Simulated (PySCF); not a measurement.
Compound: CH6N2O2Si.
SMILES: `N[SiH](N)C(=O)O`

Torsions of this conformer, `[NH2:1][SiH:2]([NH2:3])[C:4](=[O:5])[OH:6]`: N1–Si2–C4–O5 -154°, H–N1–Si2–N3 -150°, H–N1–Si2–N3 62°, H–N3–Si2–N1 55°, H–N3–Si2–N1 -161°, H–O6–C4–Si2 179°.

The closed-shell ground state was solved at several levels (PySCF, density fitting, gas phase, non-relativistic). Isolated species at its PBE0-D3(BJ)/def2-SVP geometry (one conformer only).

```csv
level,basis functions,HOMO (eV),LUMO (eV),gap (eV),dipole (D)
PBE0/IGLO-III,279,-7.35,-0.52,6.83,1.82
CAM-B3LYP/pcSseg-1,139,-8.68,0.96,9.64,1.77
mPW1PW91/pcSseg-1,139,-7.31,-0.28,7.03,1.76
BP86/pcSseg-1,139,-5.90,-1.38,4.52,1.73
PBE/pcSseg-1,139,-5.76,-1.28,4.48,1.71
B97-D/pcSseg-1,139,-5.81,-1.20,4.61,1.74
BLYP/pcSseg-1,139,-5.66,-1.13,4.53,1.73
```

(1) Estimate the row for KT3/pcSseg-1, a basis of 139 functions; the other rows only guide the guess.

(2) Over all these levels, which gives the widest orbital gap and which the narrowest?

(3) How far do the dipole and the HOMO energy spread over the levels?

Results:

(1) HOMO -5.92 eV, LUMO -1.24 eV, gap 4.68 eV, dipole 1.73 D.

(2) CAM-B3LYP/pcSseg-1 (range-separated hybrid) has the widest, 9.64 eV, and PBE/pcSseg-1 (GGA) the narrowest, 4.48 eV. The two share the basis. From the narrowest to the widest the HOMO moves by -2.92 eV and the LUMO by +2.24 eV.

(3) The dipole runs from 1.71 to 1.82 D (mean 1.75 D) and the HOMO from -8.68 to -5.66 eV.

Cost: 8 timed runs behind this (inputs of 12 atoms) took 9.2 to 32 s of wall time each (median 16 s), on one thread of Arm Neoverse V1 or Arm Neoverse V2. Of these: mPW1PW91/pcSseg-1 NMR shielding, 9.2 s; B97-D/pcSseg-1 NMR shielding, 16 s; KT3/pcSseg-1 NMR shielding, 16 s; PBE0/IGLO-III NMR shielding, 32 s. The times give a sense of scale, and aren't a controlled comparison. The hosts were shared with other jobs, which can slow a run.
